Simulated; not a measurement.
Isolated molecules relaxed with PBE0-D4/def2-TZVP; ΔE leaves out vibrations. CBS: MP2 limit from def2 TZ/QZ plus the TZ coupled-cluster correction, frozen cores. DFT in def2-TZVPP. B3LYP here is the variant with VWN-RPA as its local correlation; programs differ in this. For Se outer-core shells are correlated without core-valence functions, which leaves a few kJ/mol of doubt a bond. Scalar relativity is left out up to krypton. Each species was taken in one conformer, which may not be the lowest. Close contacts that the SMILES don't draw, and that count in the energies: H···Al 1.95 Å in `C[B]1[CH2][AlH]1`; H···Al 1.99 Å in `F[B]1[CH2][AlH]1`.

`C[B]1[CH2][AlH]1` + `C[Se]B(F)F` → `F[B]1[CH2][AlH]1` + `C[Se]B(C)F`  (redistribution)

```tsv
level	ΔE (kJ/mol)
B3LYP-D4	31.9
CAM-B3LYP-D4	31.9
PBE	32.4
PBE0	34.4
BHLYP	33.6
RPA@PBE/def2-TZVPP	35.2
SCS-MP2/def2-TZVPP	39.0
CCSD/def2-TZVPP	36.9
```

**Question.** What does CCSD(T)/CBS give? (An estimate is asked.)

**Answer.** Computed: +36.2 kJ/mol. The listed levels differ from it by -4.3, -4.3, -3.8, -1.8, -2.6, -1.0, 2.8, 0.7 kJ/mol.

Largest T1 diagnostic among the species: 0.014.

Leaving LDA and LC-ωPBE aside and taking each functional with its dispersion term where it has one, the values, not all of them listed here, spread over 7.2 kJ/mol, from BLYP-D4 to PBE-QIDH. In def2-TZVPP, CCSD(T) changes the Hartree–Fock value by +4.3 kJ/mol (the triples alone add +0.9 kJ/mol) and MP2 changes it by +7.3 kJ/mol. At CCSD(T), def2-SVP lies +4.0 kJ/mol from the extrapolated value and def2-TZVPP +1.6 kJ/mol.

CCSD(T)/CBS has its own doubt, a few kJ/mol and more with outer-core shells, so smaller differences from it don't rank the levels.

Wall times of runs on species here (7 to 11 atoms): LC-wPBE/def2-TZVPP single point (3 runs), 1.9 to 3.4 s each; PBE0-D4/def2-TZVPP single point (4 runs), 1.9 to 6 s each; CAM-B3LYP-D4/def2-TZVPP single point (4 runs), 2.3 to 7 s each; CCSD(T)/def2-SVP single point (4 runs), 1.3 to 19 s each; PBE0-D4/def2-TZVP relaxation (4 runs), 24 to 46 s each; PBE0-D4/def2-TZVP vibrational analysis (4 runs), 57 s to 5.4 min each. They ran on 2 to 4 threads of Arm Neoverse V1 or Arm Neoverse V2 (where recorded). Some hosts were shared, and the program was a development build.
